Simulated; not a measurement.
Program: an electronic-structure code.

The input (input.yaml):

```yaml
crystal:
  periodic: [false, false, false]
  atoms:
    - { symbol: Si, position_ang: [-0.226491, -0.104012, -0.33378] }
    - { symbol: Cl, position_ang: [-0.231158, 0.375367, 1.745293] }
    - { symbol: O, position_ang: [1.280075, -0.283386, -1.047008] }
    - { symbol: Si, position_ang: [2.420094, -1.481304, -0.53608] }
    - { symbol: H, position_ang: [3.566738, -0.721934, 0.032874] }
    - { symbol: H, position_ang: [2.207083, -2.257797, 0.718594] }
    - { symbol: H, position_ang: [2.375234, -2.398374, -1.660809] }
    - { symbol: O, position_ang: [-0.865677, 1.168282, -1.219448] }
    - { symbol: Si, position_ang: [-2.387424, 1.963282, -0.949615] }
    - { symbol: H, position_ang: [-3.637678, 1.239721, -1.122342] }
    - { symbol: H, position_ang: [-2.446467, 2.534614, 0.428101] }
    - { symbol: H, position_ang: [-2.584962, 2.92971, -2.063292] }
    - { symbol: O, position_ang: [-1.378729, -1.439962, -0.341598] }
    - { symbol: Si, position_ang: [-1.080158, -3.064808, 0.037354] }
    - { symbol: H, position_ang: [-0.10183, -3.406672, 0.985275] }
    - { symbol: H, position_ang: [-2.4531, -3.498959, 0.494784] }
    - { symbol: H, position_ang: [-0.696885, -3.796319, -1.242378] }
magnetization:
  spin_polarized: true
  initial_magnetization: 1
basis:
  gaussian: { orbitals: STO-3G }
hamiltonian:
  xc: pbe
md:
  timestep: 2.0
  n_steps: 25
  ensemble: nvt_nose_hoover
  temperature: 400.0
  initial_velocities: maxwell_boltzmann
  seed: 623961
```

Command:

```bash
$ dft run input.yaml --threads 1 --pin off --max-ram 2048MiB --backend cpu --events-out ev --progress --plain --runs-dir out
```

**Question.** What happens when this is run?

**Answer.** The program refused the input.

```
Error: a molecule whose nuclei and cores have a total charge of 106 cannot have a net charge of 0 together with 1 unpaired electrons
```

The PBE/STO-3G dynamics run behind this (17 atoms in its input) lasted 0.03 s of wall time on one thread of Arm Neoverse V1. The host was shared, so the time is rough. The program was a development build.
